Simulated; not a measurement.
Isomers of CH5B2N, relaxed with PBE0-D4/def2-TZVP; electronic energies, one conformer each and not always the lowest. Functionals use def2-TZVPP; CBS adds triple-zeta CCSD(T) − MP2 to the MP2 limit of def2-TZVPP and def2-QZVPP.

Problem. Order them by energy at frozen-core CCSD(T)/CBS, lowest first. (An estimate is asked.)
A. `NB1BC1`
B. `BB1CN1`
C. `BC=NB`

Solution. A (0.0 kJ/mol), C (15.1 kJ/mol), B (75.2 kJ/mol).

Problem. How do B3LYP-D4, MP2/CBS(def2), ωB97M-V, HF/CBS(def2) place them (kJ/mol, against `NB1BC1`)? (Estimate.)

Solution. The program gave:
```tsv
isomer	B3LYP-D4	MP2/CBS(def2)	ωB97M-V	HF/CBS(def2)
`BB1CN1`	67.2	80.4	76.1	44.5
`BC=NB`	-6.8	29.7	21.0	-32.8
```

B3LYP here is the variant with VWN-RPA as its local correlation; programs differ in this.

Wall times of runs on species here: PBE0-D4/def2-TZVP vibrational analysis (3 runs), 92 to 94 s each. They ran on 2 threads of Arm Neoverse V1. Shared hosts; development build.
